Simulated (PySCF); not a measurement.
PySCF input (M06-2X/def2-TZVPD):

```python
from pyscf import gto, scf, dft

mol = gto.M(
    atom='''
    C    -1.48612952    0.22515758    0.33021256
    C    -0.54091464   -0.98948741    0.18312410
    C     0.70974864   -0.05032879    0.19379081
    C    -0.34620454    1.13416835   -0.17382777
    N     1.76495884   -0.41543867   -0.63463714
    H    -1.73302879    0.42239304    1.37809739
    H    -2.42270522    0.21057874   -0.23751664
    H    -0.60874870   -1.43301497   -0.81417786
    H    -0.58987281   -1.78760055    0.93251838
    H     0.95300413    0.14405223    1.27123106
    H    -0.22408537    2.11994824    0.29358299
    H    -0.35425218    1.24003981   -1.26181390
    H     2.60597729    0.07461581   -0.31925982
    ''',
    basis='def2-tzvpd',
    charge=-1,
    spin=0,
    verbose=4,
)

mf = dft.RKS(mol, xc='m062x').density_fit(auxbasis='def2-universal-jkfit')
mf.grids.level = 4
mf.conv_tol = 1e-9
mf.max_cycle = 100
mf.max_memory = 1500
mf.kernel()
if not mf.converged:
    mf = mf.newton()
    mf.kernel(mf.make_rdm1())
mf.analyze()
```

Output:

```
PySCF version 2.14.0

[INPUT] verbose = 4
[INPUT] num. atoms = 13
[INPUT] num. electrons = 40
[INPUT] charge = -1
[INPUT] spin (= nelec alpha-beta = 2S) = 0
[INPUT] symmetry False subgroup None
[INPUT] Mole.unit = angstrom
[INPUT] Symbol           X                Y                Z      unit          X                Y                Z       unit  Magmom
[INPUT]  1 C     -1.486129520000   0.225157580000   0.330212560000 AA   -2.808377778431   0.425486161070   0.624011301292 Bohr   0.0
[INPUT]  2 C     -0.540914640000  -0.989487410000   0.183124100000 AA   -1.022180526368  -1.869860208605   0.346054395807 Bohr   0.0
[INPUT]  3 C      0.709748640000  -0.050328790000   0.193790810000 AA    1.341230546883  -0.095107629281   0.366211556358 Bohr   0.0
[INPUT]  4 C     -0.346204540000   1.134168350000  -0.173827770000 AA   -0.654231763681   2.143267560650  -0.328486878144 Bohr   0.0
[INPUT]  5 N      1.764958840000  -0.415438670000  -0.634637140000 AA    3.335288828730  -0.785065307854  -1.199290383077 Bohr   0.0
[INPUT]  6 H     -1.733028790000   0.422393040000   1.378097390000 AA   -3.274949779086   0.798207162522   2.604226640078 Bohr   0.0
[INPUT]  7 H     -2.422705220000   0.210578740000  -0.237516640000 AA   -4.578249346354   0.397936146256  -0.448841399627 Bohr   0.0
[INPUT]  8 H     -0.608748700000  -1.433014970000  -0.814177860000 AA   -1.150368321685  -2.708005825702  -1.538573172084 Bohr   0.0
[INPUT]  9 H     -0.589872810000  -1.787600550000   0.932518380000 AA   -1.114698059228  -3.378075459622   1.762204344323 Bohr   0.0
[INPUT] 10 H      0.953004130000   0.144052230000   1.271231060000 AA    1.800916801279   0.272219262333   2.402278544441 Bohr   0.0
[INPUT] 11 H     -0.224085370000   2.119948240000   0.293582990000 AA   -0.423459977822   4.006121571854   0.554791445931 Bohr   0.0
[INPUT] 12 H     -0.354252180000   1.240039810000  -1.261813900000 AA   -0.669439599230   2.343335624458  -2.384482691169 Bohr   0.0
[INPUT] 13 H      2.605977290000   0.074615810000  -0.319259820000 AA    4.924583364936   0.141003445463  -0.603313622378 Bohr   0.0

nuclear repulsion = 175.187333212895
number of shells = 105
number of NR pGTOs = 348
number of NR cGTOs = 257
basis = def2-tzvpd
ecp = {}

******** <class 'pyscf.df.df_jk.DFRKS'> ********
method = DFRKS
initial guess = minao
damping factor = 0
level_shift factor = 0
DIIS = <class 'pyscf.scf.diis.CDIIS'>
diis_start_cycle = 1
diis_space = 8
diis_damp = 0
SCF conv_tol = 1e-09
SCF conv_tol_grad = None
SCF max_cycles = 100
direct_scf = False
XC library pyscf.dft.libxc version 7.1.2
    S. Lehtola, C. Steigemann, M. J. T. Oliveira, and M. A. L. Marques,  SoftwareX 7, 1–5 (2018)
XC functionals = m062x
    Y. Zhao and D. G. Truhlar,  Theor. Chem. Acc. 120, 215 (2008)
    Y. Zhao and D. G. Truhlar,  Theor. Chem. Acc. 120, 215 (2008)
radial grids:
    Treutler-Ahlrichs [JCP 102, 346 (1995); DOI:10.1063/1.469408] (M4) radial grids

becke partition: Becke, JCP 88, 2547 (1988); DOI:10.1063/1.454033
pruning grids: <function nwchem_prune>
grids dens level: 4
symmetrized grids: False
atomic radii adjust function: <function treutler_atomic_radii_adjust>
small_rho_cutoff = 0
Set gradient conv threshold to 3.16228e-05
Initial guess from minao.
[...]
cycle= 12 E= -211.89666266022  delta_E= -6.34e-10  |g|= 9.25e-06  |ddm|= 0.00296
  HOMO = -0.00597531271952079  LUMO = 0.147865068522731  gap/eV = 4.18621
Extra cycle  E= -211.89666266027  delta_E= -5.05e-11  |g|= 9.12e-06  |ddm|= 0.000745
converged SCF energy = -211.89666266027
**** SCF Summaries ****
Total Energy =                        -211.896662660270408
Nuclear Repulsion Energy =             175.187333212895226
One-electron Energy =                 -639.674193005783195
Two-electron Energy =                  252.590197132617561
Two-electron Coulomb Energy =          284.294307967151781
DFT Exchange-Correlation Energy =      -31.704110834534234
HOMO-LUMO gap [eV] =                     4.186209999446867
**** MO energy ****
MO #1   energy= -14.4419220792846  occ= 2
MO #2   energy= -10.3669927861771  occ= 2
MO #3   energy= -10.3597502644515  occ= 2
MO #4   energy= -10.3454032380628  occ= 2
MO #5   energy= -10.3417374134009  occ= 2
MO #6   energy= -0.763751742281052 occ= 2
MO #7   energy= -0.673466873013844 occ= 2
MO #8   energy= -0.561214142331274 occ= 2
MO #9   energy= -0.518819701388807 occ= 2
MO #10  energy= -0.428005197827112 occ= 2
MO #11  energy= -0.370675782901166 occ= 2
MO #12  energy= -0.328471476508156 occ= 2
MO #13  energy= -0.28900570043822  occ= 2
MO #14  energy= -0.268114408608637 occ= 2
MO #15  energy= -0.23843804934343  occ= 2
MO #16  energy= -0.20832546276817  occ= 2
MO #17  energy= -0.181612859447224 occ= 2
MO #18  energy= -0.173000931573335 occ= 2
MO #19  energy= -0.0762784000744006 occ= 2
MO #20  energy= -0.00597531271952079 occ= 2
MO #21  energy= 0.147865068522731  occ= 0
MO #22  energy= 0.170847256633708  occ= 0
MO #23  energy= 0.173755310165815  occ= 0
MO #24  energy= 0.176740544229878  occ= 0
MO #25  energy= 0.209157067410743  occ= 0
MO #26  energy= 0.232812145836779  occ= 0
MO #27  energy= 0.241912725091095  occ= 0
MO #28  energy= 0.243046681090562  occ= 0
MO #29  energy= 0.272066896384357  occ= 0
MO #30  energy= 0.282924504342186  occ= 0
MO #31  energy= 0.288193344997528  occ= 0
MO #32  energy= 0.297458820546916  occ= 0
MO #33  energy= 0.303675828617879  occ= 0
MO #34  energy= 0.311861203520886  occ= 0
MO #35  energy= 0.323107977725621  occ= 0
MO #36  energy= 0.330069022186717  occ= 0
MO #37  energy= 0.350893034492013  occ= 0
MO #38  energy= 0.356699284140736  occ= 0
MO #39  energy= 0.361595807064978  occ= 0
MO #40  energy= 0.369976320416095  occ= 0
MO #41  energy= 0.37458303457211   occ= 0
MO #42  energy= 0.381286517376829  occ= 0
MO #43  energy= 0.387425850802831  occ= 0
MO #44  energy= 0.391137906784846  occ= 0
MO #45  energy= 0.402865335318932  occ= 0
MO #46  energy= 0.410737646826474  occ= 0
MO #47  energy= 0.434549768851722  occ= 0
MO #48  energy= 0.438851718838677  occ= 0
MO #49  energy= 0.443433184576404  occ= 0
MO #50  energy= 0.445242170041306  occ= 0
MO #51  energy= 0.452637530002448  occ= 0
MO #52  energy= 0.467898829433608  occ= 0
MO #53  energy= 0.472238087716148  occ= 0
MO #54  energy= 0.477381807550099  occ= 0
MO #55  energy= 0.479880287517543  occ= 0
MO #56  energy= 0.48540989753238   occ= 0
MO #57  energy= 0.491076683313249  occ= 0
MO #58  energy= 0.505158576637911  occ= 0
MO #59  energy= 0.507104187331003  occ= 0
MO #60  energy= 0.515867126203591  occ= 0
MO #61  energy= 0.527504347332358  occ= 0
MO #62  energy= 0.533872815577323  occ= 0
MO #63  energy= 0.53825001571495   occ= 0
MO #64  energy= 0.544261485245342  occ= 0
MO #65  energy= 0.548259856168611  occ= 0
MO #66  energy= 0.551655378068555  occ= 0
MO #67  energy= 0.55448315558565   occ= 0
MO #68  energy= 0.571977799807294  occ= 0
MO #69  energy= 0.588093587132122  occ= 0
MO #70  energy= 0.594911410532363  occ= 0
MO #71  energy= 0.601462203943305  occ= 0
MO #72  energy= 0.606034787314466  occ= 0
MO #73  energy= 0.612406392631511  occ= 0
MO #74  energy= 0.621601731547315  occ= 0
MO #75  energy= 0.631337358653662  occ= 0
MO #76  energy= 0.63740004326963   occ= 0
MO #77  energy= 0.649766625545637  occ= 0
MO #78  energy= 0.663836134785076  occ= 0
MO #79  energy= 0.669481069563716  occ= 0
MO #80  energy= 0.673292559201948  occ= 0
MO #81  energy= 0.682839811558617  occ= 0
MO #82  energy= 0.68642974231158   occ= 0
MO #83  energy= 0.710747643796209  occ= 0
MO #84  energy= 0.733126911822206  occ= 0
MO #85  energy= 0.741636384587359  occ= 0
MO #86  energy= 0.756154527579654  occ= 0
MO #87  energy= 0.762888005134359  occ= 0
MO #88  energy= 0.769159617852141  occ= 0
MO #89  energy= 0.794487945607233  occ= 0
MO #90  energy= 0.804280283840485  occ= 0
MO #91  energy= 0.815238655178787  occ= 0
MO #92  energy= 0.830360086263756  occ= 0
MO #93  energy= 0.849862678323713  occ= 0
MO #94  energy= 0.860844378200914  occ= 0
MO #95  energy= 0.869255179011561  occ= 0
MO #96  energy= 0.879073456918916  occ= 0
MO #97  energy= 0.89565225808261   occ= 0
MO #98  energy= 0.897479657912339  occ= 0
MO #99  energy= 0.904359901815052  occ= 0
MO #100 energy= 0.910434865187848  occ= 0
MO #101 energy= 0.916870163044634  occ= 0
MO #102 energy= 0.919560231705749  occ= 0
MO #103 energy= 0.945267836823487  occ= 0
MO #104 energy= 0.95991137183743   occ= 0
MO #105 energy= 0.971761915762745  occ= 0
MO #106 energy= 0.977968886034323  occ= 0
MO #107 energy= 0.990315488098843  occ= 0
[...]
```

It need not be the lowest isomer of its formula. Whether it binds its extra electron was not tested at this geometry.
